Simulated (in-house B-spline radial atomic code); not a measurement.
Ionisation energies with and without relativity, with size and susceptibility from the Dirac run. Dirac energy differences include first-order Breit, QED and recoil terms. NIST's values go from ground level to ground level; the uncertainty of those that are theory runs from under 0.1 % in few-electron ions to several per cent in heavy many-electron ones. Computed with a B-spline radial code for spherical atoms: non-relativistic Hartree-Fock and Dirac-Hartree-Fock, averages of the configuration (point nuclei without relativity, finite nuclei with it).

For ions that NIST doesn't list, the configuration is carried over from the isoelectronic series.

| ion | configuration | configuration after | ionisation non-relativistic (eV) | ionisation Dirac Breit and QED (eV) | tabulated value (eV) | tabulated kind | radius at density 0.001 (bohr) | diamagnetic susceptibility (10⁻⁶ cm³/mol) |
| --- | --- | --- | --- | --- | --- | --- | --- | --- |
| Mg3+ | [He] 2s2 2p5 | [He] 2s2 2p4 | 109.99 | 109.97 | 109.2654 | semi-empirical | 2.011 | -2.9046 |
| P3+ | [Ne] 3s2 | [Ne] 3s1 | 49.69 | 49.80 | 51.44387 | measured | 3.102 | -7.053 |
| Rb3+ | [Ar] 3d10 4s2 4p4 | [Ar] 3d10 4s2 4p3 | 52.38 | 52.51 | 52.2 | semi-empirical | 3.219 | -17.324 |
| Sn3+ | [Kr] 4d10 5s1 | [Kr] 4d10 | 37.84 | 39.25 | 40.74 | measured | 3.36 | -22.274 |
| Sm3+ | [Xe] 4f5 | [Xe] 4f4 | ? | ? | ? | semi-empirical | ? | ? |
| Re3+ | [Xe] 4f14 5d4 | [Xe] 4f14 5d3 | 39.22 | 38.02 | 39.1 | tabulated theory | 3.407 | -28.841 |
| At3+ | [Xe] 4f14 5d10 6s2 6p2 | [Xe] 4f14 5d10 6s2 6p1 | 35.74 | 36.67 | 39.65 | semi-empirical | 3.791 | -37.221 |
| Ac3+ | [Xe] 4f14 5d10 6s2 6p6 | [Xe] 4f14 5d10 6s2 6p5 | 45.05 | 46.35 | 44.8 | semi-empirical | 3.705 | -41.409 |
| Th3+ | [Rn] 5f1 | [Xe] 4f14 5d10 6s2 6p6 | 32.96 | 26.56 | 28.648 | measured | 3.681 | -41.582 |
| Pa3+ | [Rn] 5f2 | [Rn] 5f1 | 34.83 | 28.19 | 30.9 | semi-empirical | 3.645 | -41.486 |
| Pu3+ | [Rn] 5f5 | [Rn] 5f4 | ? | ? | ? | semi-empirical | ? | ? |
| Md3+ | [Rn] 5f12 | [Rn] 5f11 | ? | ? | ? | semi-empirical | ? | ? |
| No3+ | [Rn] 5f13 | [Rn] 5f12 | 52.57 | 41.73 | 41.5 | semi-empirical | 3.237 | -36.98 |
| Rg3+ | [Rn] 5f14 6d6 7s2 | [Rn] 5f14 6d5 7s2 | - | 45.80 | - | - | 3.735 | -45.698 |

Task: Fill in the row of Sm3+.

Result: ionisation non-relativistic (eV): 42.89; ionisation Dirac Breit and QED (eV): 38.48; tabulated value (eV): 41.64; radius at density 0.001 (bohr): 3.31; diamagnetic susceptibility (10⁻⁶ cm³/mol): -28.692.

Task: Fill in the row of Pu3+.

Result: ionisation non-relativistic (eV): 40.07; ionisation Dirac Breit and QED (eV): 32.50; tabulated value (eV): 35; radius at density 0.001 (bohr): 3.52; diamagnetic susceptibility (10⁻⁶ cm³/mol): -40.538.

Task: Fill in the row of Md3+.

Result: ionisation non-relativistic (eV): 51.09; ionisation Dirac Breit and QED (eV): 40.70; tabulated value (eV): 40; radius at density 0.001 (bohr): 3.268; diamagnetic susceptibility (10⁻⁶ cm³/mol): -37.429.

Cost: 55 timed runs behind this took 0.03 to 2.2 s of wall time each (median 0.76 s), on one thread (processor not recorded).
